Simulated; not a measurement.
Values are calculated unless marked as measured or tabulated.
Trend from Ac to Lr: ionisation energy by Delta-SCF between NIST ground configurations, and size. Level of theory: Dirac Kohn-Sham, BLYP, spin-unpolarised, spherical densities, finite nucleus; open shells fill j = l - 1/2 first; Fermi nuclear charge, rms radius of each element as measured or else 0.836 A^(1/3) + 0.57 fm (a radial shooting solver on a logarithmic mesh with Libxc functionals).

species,configuration,configuration of the ion,IE (eV),NIST (eV),kind,outermost,<r> outermost (bohr),r at 0.001 e/bohr^3 (bohr)
Ac,[Rn] 6d1 7s2,[Rn] 7s2,5.162,5.380,exp.,7s1/2,4.37,5.53
Th,[Rn] 6d2 7s2,[Rn] 6d1 7s2,6.237,6.307,exp.,7s1/2,4.11,5.47
Pa,[Rn] 5f2 6d1 7s2,[Rn] 5f2 7s2,5.471,5.9,semi-emp.,7s1/2,4.17,5.42
U,[Rn] 5f3 6d1 7s2,[Rn] 5f3 7s2,5.510,6.194,exp.,7s1/2,4.10,5.37
Np,[Rn] 5f4 6d1 7s2,[Rn] 5f4 6d1 7s1,6.663,6.266,exp.,7s1/2,4.03,5.32
Pu,[Rn] 5f6 7s2,[Rn] 5f6 7s1,6.263,6.026,exp.,7s1/2,4.14,5.23
Am,[Rn] 5f7 7s2,[Rn] 5f7 7s1,6.344,5.974,exp.,7s1/2,4.09,5.19
Cm,[Rn] 5f7 6d1 7s2,[Rn] 5f7 7s2,5.404,5.992,exp.,7s1/2,3.86,5.21
Bk,[Rn] 5f9 7s2,[Rn] 5f9 7s1,6.501,6.198,exp.,7s1/2,3.99,5.11
Cf,[Rn] 5f10 7s2,[Rn] 5f10 7s1,6.578,6.282,exp.,7s1/2,3.94,5.08
Es,[Rn] 5f11 7s2,[Rn] 5f11 7s1,6.656,6.368,exp.,7s1/2,3.89,5.04
Fm,[Rn] 5f12 7s2,[Rn] 5f12 7s1,6.735,6.5,semi-emp.,7s1/2,3.85,5.01
Md,[Rn] 5f13 7s2,[Rn] 5f13 7s1,6.815,6.6,semi-emp.,7s1/2,3.80,4.98
No,[Rn] 5f14 7s2,[Rn] 5f14 7s1,6.897,6.626,exp.,7s1/2,3.76,4.95
Lr,[Rn] 5f14 7s2 7p1,[Rn] 5f14 7s2,4.615,4.96,exp.,7p1/2,4.53,5.20

Reference values: NIST Atomic Spectra Database (exp. = measured, semi-emp. = semi-empirical, theory = theoretical value adopted there). Spin polarisation and multiplet splitting are left out, so open shells lie too high by an amount that depends on their filling.

Beside tabulated values, note that spin-unpolarised runs miss the spin-polarisation part of the exchange energy of open shells.

Cost: 30 timed runs behind this took 0.19 to 0.25 s of wall time each (median 0.23 s), on one thread (processor not recorded).
